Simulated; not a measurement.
Series B-XY, Y = silyl, computed as singlets and as triplets. Gas-phase values, no solvent. One relaxed conformer stands for each flexible species; it need not be the lowest. Strings in code marks are SMILES.

Quantity: adiabatic spin-state energy, in kcal/mol. The DFT solution of `[C-]#[N+][B-][SiH3]`, `C#C[B-][SiH3]` and `N#C[B-][SiH3]` is unstable or spin-contaminated; the geometry comes from it. The restricted reference of `N#C[B-][SiH3]`, `C#C[B-][SiH3]` and `[C-]#[N+][B-][SiH3]` is unstable towards unrestricted orbitals. Level 1 depends on which orbitals enter the small active space in each spin state. It sets `C#C[B-][SiH3]` far from `[C-]#[N+][B-][SiH3]`, whereas all three functionals put the two close together, so its trend across the series should not be taken as a substituent effect.

Level 1: frozen-core SC-NEVPT2@CASSCF(6e,6o)/aug-cc-pVTZ // PBE0-D3(BJ)/def2-TZVPD
Level 2: B3LYP/aug-cc-pVTZ // PBE0-D3(BJ)/def2-TZVPD
Level 3: LC-ωPBE/aug-cc-pVTZ // PBE0-D3(BJ)/def2-TZVPD
Level 4: r2SCAN/aug-cc-pVTZ // PBE0-D3(BJ)/def2-TZVPD

```json
[
 {"species": "`[C-]#[N+][B-][SiH3]`: multiplicity 3 minus multiplicity 1", "level 1": "-16.4", "level 2": "-5.94", "level 3": "-12.8", "level 4": "-13.3"},
 {"species": "`C#C[B-][SiH3]`: multiplicity 3 minus multiplicity 1", "level 1": "-4.19", "level 2": "-5.58", "level 3": "-14.9", "level 4": "-11.1"},
 {"species": "`N#C[B-][SiH3]`: multiplicity 3 minus multiplicity 1", "level 1": "-21.9", "level 2": "-11.4", "level 3": "-18.0", "level 4": "-18.1"}
]
```
